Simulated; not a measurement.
## Nudged elastic band run: CH5FGe

input.yaml

```yaml
crystal:
  periodic: [false, false, false]
  atoms:
    - { symbol: Ge, position_ang: [0.216316, 0.030696, 0.048221] }
    - { symbol: F, position_ang: [-0.018059, -0.081516, 1.796271] }
    - { symbol: H, position_ang: [1.745267, 0.197053, -0.168256] }
    - { symbol: C, position_ang: [-0.80428, 1.575143, -0.574722] }
    - { symbol: H, position_ang: [-1.882457, 1.430749, -0.36927] }
    - { symbol: H, position_ang: [-0.459638, 2.49258, -0.059785] }
    - { symbol: H, position_ang: [-0.663231, 1.704797, -1.66658] }
    - { symbol: H, position_ang: [-0.304518, -1.309102, -0.539778] }
basis:
  gaussian: { orbitals: def2-SVP }
hamiltonian:
  xc: pbe
neb:
  order_check: false
  images: 7
  f_tol: 0.05
  max_iterations: 60
  final_atoms:
    - { symbol: Ge, position_ang: [0.04119244, -0.21418391, -0.6991172] }
    - { symbol: F, position_ang: [1.33496276, 0.25555091, 1.25570276] }
    - { symbol: H, position_ang: [1.97981447, -0.10728913, 0.65992787] }
    - { symbol: C, position_ang: [-0.94659925, 1.53307062, -0.71780626] }
    - { symbol: H, position_ang: [-1.89306312, 1.38968334, -1.28441217] }
    - { symbol: H, position_ang: [-1.23080212, 1.83471276, 0.31169136] }
    - { symbol: H, position_ang: [-0.36621542, 2.34473789, -1.19766352] }
    - { symbol: H, position_ang: [-1.08988976, -0.99588247, 0.13777816] }
  initial_path:
    images:
      - { positions_ang: [[0.216316, 0.030696, 0.048221], [-0.018059, -0.081516, 1.796271], [1.745267, 0.197053, -0.168256], [-0.80428, 1.575143, -0.574722], [-1.882457, 1.430749, -0.36927], [-0.459638, 2.49258, -0.059785], [-0.663231, 1.704797, -1.66658], [-0.304518, -1.309102, -0.539778]] }
      - { positions_ang: [[0.15986205, 0.02275138, 0.03835145], [0.25685688, -0.0598171, 1.73210419], [1.73195632, 0.14274934, -0.02178772], [-0.83187616, 1.58190867, -0.59591486], [-1.90508453, 1.41324886, -0.49976186], [-0.56420328, 2.46887656, -0.01642873], [-0.59909663, 1.76807458, -1.64495997], [-0.41901466, -1.29739228, -0.5255015]] }
      - { positions_ang: [[0.1034081, 0.01480677, 0.0284819], [0.53177275, -0.03811821, 1.66793739], [1.71864565, 0.08844568, 0.12468056], [-0.85947231, 1.58867434, -0.61710772], [-1.92771207, 1.39574871, -0.63025371], [-0.66876855, 2.44517312, 0.02692754], [-0.53496225, 1.83135215, -1.62333994], [-0.53351132, -1.28568257, -0.511225]] }
      - { positions_ang: [[0.04695415, 0.00686215, 0.01861234], [0.80668863, -0.01641931, 1.60377058], [1.70533497, 0.03414201, 0.27114883], [-0.88706847, 1.59544001, -0.63830058], [-1.9503396, 1.37824857, -0.76074557], [-0.77333383, 2.42146968, 0.0702838], [-0.47082788, 1.89462973, -1.60171991], [-0.64800798, -1.27397285, -0.4969485]] }
      - { positions_ang: [[-0.00949981, -0.00108246, 0.00874279], [1.08160451, 0.00527958, 1.53960377], [1.6920243, -0.02016165, 0.41761711], [-0.91466462, 1.60220569, -0.65949344], [-1.97296713, 1.36074843, -0.89123743], [-0.8778991, 2.39776624, 0.11364007], [-0.4066935, 1.95790731, -1.58009988], [-0.76250464, -1.26226314, -0.482672]] }
      - { positions_ang: [[0.00317326, -0.05435782, -0.16822221], [1.14494407, 0.06784741, 1.46862852], [1.76397184, -0.04194352, 0.4781948], [-0.92264828, 1.58492192, -0.67407165], [-1.95299113, 1.36798215, -0.98953111], [-0.96612486, 2.25700287, 0.16315289], [-0.39657398, 2.05461495, -1.48449079], [-0.84435092, -1.19566797, -0.32755946]] }
      - { positions_ang: [[0.01584632, -0.10763319, -0.3451872], [1.20828364, 0.13041525, 1.39765327], [1.83591938, -0.06372539, 0.53877249], [-0.93063194, 1.56763815, -0.68864985], [-1.93301513, 1.37521588, -1.0878248], [-1.05435061, 2.1162395, 0.21266572], [-0.38645446, 2.1513226, -1.3888817], [-0.9261972, -1.1290728, -0.17244692]] }
      - { positions_ang: [[0.02851938, -0.16090855, -0.5221522], [1.2716232, 0.19298308, 1.32667802], [1.90786692, -0.08550726, 0.59935018], [-0.93861559, 1.55035439, -0.70322806], [-1.91303913, 1.38244961, -1.18611848], [-1.14257636, 1.97547613, 0.26217854], [-0.37633494, 2.24803024, -1.29327261], [-1.00804348, -1.06247764, -0.01733438]] }
      - { positions_ang: [[0.04119244, -0.21418391, -0.6991172], [1.33496276, 0.25555091, 1.25570276], [1.97981447, -0.10728913, 0.65992787], [-0.94659925, 1.53307062, -0.71780626], [-1.89306312, 1.38968334, -1.28441217], [-1.23080212, 1.83471276, 0.31169136], [-0.36621542, 2.34473789, -1.19766352], [-1.08988976, -0.99588247, 0.13777816]] }
```

Run as:

```bash
$ dft run input.yaml --threads 2 --pin off --max-ram 3072MiB --backend cpu --events-out ev --progress --plain --runs-dir out
```

Output, in part (warnings, iteration lines, the closing report on the highest movable image, with atoms numbered from 0):

```
NEB end point (image 0): max|allowed force component| = 3.211e-3 eV/Å (the criterion of neb.relax_end_points is 1.000e-2)
NEB end point (image 8): max|allowed force component| = 7.645e-3 eV/Å (the criterion of neb.relax_end_points is 1.000e-2)
NEB iter   1: max|band force component| = 4.397e0 eV/Å  barrier→ = 3.4966 eV  barrier← = 1.5013 eV  Δτ_max = 0.2000 Å  (229 SCF iters)
NEB iter   2: max|band force component| = 2.195e0 eV/Å  barrier→ = 2.5809 eV  barrier← = 0.5856 eV  Δτ_max = 0.2000 Å  (218 SCF iters)
NEB iter   3: max|band force component| = 1.478e0 eV/Å  barrier→ = 2.4267 eV  barrier← = 0.4314 eV  Δτ_max = 0.1819 Å  (207 SCF iters)
NEB iter   4: max|band force component| = 4.606e-1 eV/Å  barrier→ = 2.3783 eV  barrier← = 0.3830 eV  CI = image 5  Δτ_max = 0.1293 Å  (202 SCF iters)
NEB iter   5: max|band force component| = 6.343e-1 eV/Å  barrier→ = 2.3774 eV  barrier← = 0.3821 eV  CI = image 5  Δτ_max = 0.0567 Å  (194 SCF iters)
NEB iter   6: max|band force component| = 1.391e-1 eV/Å  barrier→ = 2.3759 eV  barrier← = 0.3806 eV  CI = image 5  Δτ_max = 0.0197 Å  (189 SCF iters)
NEB iter   7: max|band force component| = 5.862e-2 eV/Å  barrier→ = 2.3752 eV  barrier← = 0.3799 eV  CI = image 5  Δτ_max = 0.0206 Å  (183 SCF iters)
NEB iter   8: max|band force component| = 2.058e-2 eV/Å  barrier→ = 2.3746 eV  barrier← = 0.3793 eV  CI = image 5  Δτ_max = 0.0000 Å  (363 SCF iters)
Total energy: -60329.21801231 eV, -2217.0578693396 hartree
Atom 0 at     0.208870    -0.072622    -0.426919 Å, force     0.012123     0.002726     0.000668 eV/Å
Atom 1 at     0.925374     0.187011     1.515503 Å, force     0.009852     0.003604     0.006616 eV/Å
Atom 2 at     1.605483    -0.034777     0.472757 Å, force    -0.010249    -0.003194    -0.007292 eV/Å
Atom 3 at    -0.880769     1.557456    -0.697018 Å, force    -0.002291    -0.010316     0.008186 eV/Å
Atom 4 at    -1.951477     1.334913    -0.862176 Å, force    -0.002596     0.000103    -0.007260 eV/Å
Atom 5 at    -0.770234     2.155106     0.231627 Å, force    -0.005863     0.002429     0.008320 eV/Å
Atom 6 at    -0.487046     2.160668    -1.537567 Å, force     0.006978     0.014005    -0.012583 eV/Å
Atom 7 at    -0.820802    -1.247354    -0.230107 Å, force    -0.007955    -0.009357     0.003344 eV/Å
Dipole moment:    -0.140158     0.113802    -0.339527 e Å
```

It converged. A vibrational analysis at the climbing image gives 2 clearly imaginary modes (1021i, 99i cm⁻¹): a point of higher order. A lower path may pass nearby, or the ends, which weren't checked, may share the extra mode. The orbitals stay closed-shell, which can raise the energy where a bond breaks towards radicals; this wasn't checked here.

Final band (atoms are numbered from 1 in the order of the input):

| image | path coordinate (Å) | energy (eV) | Ge1–F2 (Å) | Ge1–H3 (Å) | F2–H3 (Å) |
| --- | --- | --- | --- | --- | --- |
| 0 | 0.00 | 0.00 | 1.77 | 1.55 | 2.65 |
| 1 | 0.47 | 0.01 | 1.77 | 1.55 | 2.65 |
| 2 | 0.94 | 0.02 | 1.77 | 1.55 | 2.63 |
| 3 | 1.42 | 0.33 | 1.77 | 1.54 | 2.28 |
| 4 | 1.89 | 1.48 | 1.87 | 1.54 | 1.77 |
| 5 | 2.36 | 2.37 | 2.09 | 1.66 | 1.26 |
| 6 | 2.87 | 2.03 | 2.38 | 2.13 | 0.97 |
| 7 | 3.38 | 2.00 | 2.40 | 2.33 | 0.95 |
| 8 | 3.90 | 2.00 | 2.39 | 2.37 | 0.95 |

The run took 70 s on 2 threads of Arm Neoverse V1, on a shared host, peak memory 0.12 GiB.
